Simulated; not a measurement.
A made-up structure of C2H3NSi, singlet:

```
7
angstrom
C -0.9885 1.1732 -0.1323
Si 0.2814 1.0855 1.0795
C 1.2188 -1.6377 0.0236
N 0.8029 -0.6071 0.3618
H -1.2395 0.4581 -0.9092
H -1.6357 2.0494 -0.1404
H 1.5826 -2.5783 -0.3029
```

It is relaxed with PBE-D4/def2-SVP and then PBE0-D4/def2-TZVP. Atoms count as bonded within 1.22 times the sum of their covalent radii (H–H: 0.88 Å). The end point is not checked to be a true minimum.

(1) Does its bonding change? (Judge from chemistry; the calculation decides.)

Answers

(1) The calculation gives: No: no bond forms or breaks.

Where it ends: The first stage lowers the energy by 0.05 eV in 9 steps. It ends as C₂H₃NSi ([CH][N][Si][CH2]):
C1  (-1.024, 1.220, -0.134)
Si2  (0.258, 1.038, 1.025)
C3  (1.254, -1.681, 0.026)
N4  (0.785, -0.670, 0.298)
H5  (-1.313, 0.538, -0.927)
H6  (-1.637, 2.119, -0.089)
H7  (1.699, -2.621, -0.218)
(Å)

Labels in which every atom is bracketed show which atoms are joined, not bond orders.

For scale, one of the runs: PBE0-D4/def2-TZVP relaxation, 148 basis functions, launched by `dft run in.yaml --threads 2 --pin off --events-out ev --progress --plain --max-ram 4352MiB`. The run took about 25 s on 2 CPU threads of an Arm Neoverse V2 (shared host).
